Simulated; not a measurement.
Ideal-gas functions of CH3AlF2Si, SMILES `F[C@@H]1[AlH][Si@@H]1F` at 800 K and 1 bar, from a frequency run at PBE0-D4/def2-TZVP.

Molar mass 108.1 g/mol, point group C1 (symmetry number 1), electronic degeneracy 1, moments of inertia 143.359, 193.649, 288.815 u Å². Harmonic wavenumbers (cm⁻¹, unscaled): 141, 155, 243, 318, 370, 442, 463, 519, 658, 678, 746, 842, 879, 1149, 1250, 1927, 2185, 2709.

Use S(trans) = R[1.5 ln M + 2.5 ln T − 1.1517]; rotational temperatures θ = 24.2544 K / I; S(rot) = R[ln(√π/σ · √(T³/θAθBθC)) + 1.5]; for each mode x = 1.438777 ν̃/T, S = R[x/(eˣ − 1) − ln(1 − e⁻ˣ)] and H = RT x/(eˣ − 1); 1 cm⁻¹ = 0.0119627 kJ/mol; R = 8.31446 J/(mol·K).

Q: By hand: the entropy, in J/(mol·K).

A: Translation 187.8. Rotation: θ = 0.1692, 0.1252, 0.084 K, giving 126.9. Vibration, mode by mode: 19.74, 18.96, 15.26, 13.07, 11.85, 10.44, 10.07, 9.18, 7.38, 7.16, 6.47, 5.62, 5.32, 3.62, 3.13, 1.19, 0.82, 0.38, in all 149.7. Electronic 0.0. Sum 464.4 J/(mol·K).

Q: By hand: H − E and G − E in kJ/mol, counted from the electronic energy.

A: Zero-point energy ½ × 15674 × 0.0119627 = 93.8; thermal vibration 60.0; translation, rotation and pV give 4 RT = 26.6. H − E = 180.4 kJ/mol, and G − E = 180.4 − 800 × 464.4/1000 = -191.1 kJ/mol.

Vibration gives 32 % of the entropy, 19.7 J/(mol·K) of it from the mode under 150 cm⁻¹: soft modes count most, and the harmonic formula is weakest for them. The sum counts one conformer and one mirror image; others add a mixing term.

Wall-clock times of runs on this molecule (8 atoms): PBE0-D4/def2-TZVP relaxation, 72 s; PBE0-D4/def2-TZVP vibrational analysis, 4.6 min. They ran on 2 threads of Arm Neoverse N1. The hosts were shared, so the times are rough. The program was a development build.
